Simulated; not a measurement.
Excited configurations of Es I: one electron is placed in a higher orbital outside [Rn] 5f11 7s1. The ground configuration is [Rn] 5f11 7s2. Method: Dirac Kohn-Sham, BLYP, spin-unpolarised, spherical densities, finite nucleus; open shells fill j = l - 1/2 first; Fermi nuclear charge, rms radius 5.85 fm (estimated from 0.836 A^(1/3) + 0.57 fm); computed with a radial shooting solver on a logarithmic mesh with Libxc functionals. Excitation = E - E(ground); binding = E(ion) - E, where the ion is the core of charge +1; n* = 1/sqrt(2 binding) in atomic units, and the quantum defect is n - n*.

| outer orbital | excitation (eV) | binding (eV) | n* | quantum defect | <r> (bohr) |
|---|---|---|---|---|---|
| 6d3/2 | 3.146 | 3.510 | 1.969 | 4.031 | 4.022 |
| 7p1/2 | 2.826 | 3.830 | 1.885 | 5.115 | 5.205 |
| 7d3/2 | 5.312 | 1.345 | 3.181 | 3.819 | 12.31 |

The Delta-SCF ionisation energy is 6.656 eV (NIST Atomic Spectra Database: 6.368 eV, measured). Self-interaction in the functional shifts the binding energies and quantum defects, so they are the method's values and not measured ones. Spin polarisation and multiplet splitting are left out, so open shells lie too high by an amount that depends on their filling.

Beside tabulated values, note that spin-unpolarised runs miss the spin-polarisation part of the exchange energy of open shells.

Timing: 5 timed runs behind this took 0.28 to 0.67 s of wall time each (median 0.32 s), on one thread (processor not recorded).
